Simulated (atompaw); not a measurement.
Scattering properties, PAW (atompaw) potential for Be (Z = 4)

* Element: beryllium (Be)
* Generator: atompaw 4.2.0.5
* Type: PAW
* Functional: PBE
* Relativity: scalar-relativistic
* Frozen core: none
* Valence charge: 4
* Reference configuration: 1s2 2s1.75 2p0 (charge +0.25)
* Partial waves: 1s (bound): rc 0.50 bohr; 2s (bound): rc 0.70 bohr; 2p (bound, empty): rc 2.60 bohr; 2p channel at 1.9 Ry: rc 2.60 bohr; 3d channel at -0.05 Ry: rc 2.60 bohr; 3d channel at 2 Ry: rc 2.60 bohr
* Local potential: ultrasoft scheme with l = 3 at 0.5 Ry, radius 2.25 bohr
* Core correction: none
* Augmentation charge: sinc compensation charge, radius 2.05 bohr; PAW radius 2.60 bohr; waves and projectors: custom rrkj vanderbiltortho

The phase is arctan(r·u′/u) with u = r·R(r), unwrapped; energies in Ry, scanned from -10 to 5 Ry. A pole is an energy at which the radial function vanishes at the test radius. The pseudo phase is shifted by a multiple of π to meet the all-electron one at the reference energy, and phase errors are pseudo minus all-electron; the curves can meet again beyond the range given. Levels narrower than the energy grid can be missing from the lists of poles.

```csv
channel,radius (bohr),reference energy (Ry),"poles, all-electron","poles, pseudo",unbroken range about the reference energy with phases within 0.05 rad,phase error 1 Ry above the reference energy (rad)
s,2.61,-0.55,0.51,0.51,the whole range,-0.000
p,2.61,-0.28,0.65,0.65,the whole range,-0.001
d,2.61,-0.05,3.16,3.16,the whole range,+0.000
```

Phases in the p channel:

| E (Ry) | all-electron | pseudo |
| --- | --- | --- |
| -10.00 | 1.447 | 1.446 |
| -9.52 | 1.444 | 1.443 |
| -9.04 | 1.440 | 1.439 |
| -8.56 | 1.436 | 1.435 |
| -8.08 | 1.432 | 1.431 |
| -7.60 | 1.427 | 1.427 |
| -7.12 | 1.422 | 1.421 |
| -6.64 | 1.417 | 1.416 |
| -6.16 | 1.410 | 1.409 |
| -5.68 | 1.403 | 1.402 |
| -5.20 | 1.395 | 1.393 |
| -4.72 | 1.385 | 1.383 |
| -4.24 | 1.373 | 1.372 |
| -3.76 | 1.359 | 1.357 |
| -3.28 | 1.341 | 1.340 |
| -2.80 | 1.318 | 1.316 |
| -2.32 | 1.286 | 1.284 |
| -1.84 | 1.237 | 1.235 |
| -1.36 | 1.152 | 1.150 |
| -0.88 | 0.953 | 0.951 |
| -0.40 | 0.128 | 0.127 |
| 0.08 | -1.207 | -1.208 |
| 0.56 | -1.537 | -1.538 |
| 1.04 | -1.685 | -1.686 |
| 1.52 | -1.816 | -1.817 |
| 2.00 | -2.024 | -2.024 |
| 2.48 | -2.626 | -2.639 |
| 2.96 | -3.896 | -3.933 |
| 3.44 | -4.364 | -4.389 |
| 3.92 | -4.527 | -4.548 |
| 4.40 | -4.611 | -4.631 |
| 4.88 | -4.665 | -4.687 |

The atompaw run behind this took 0.76 s (wall time) on one thread (processor not recorded).
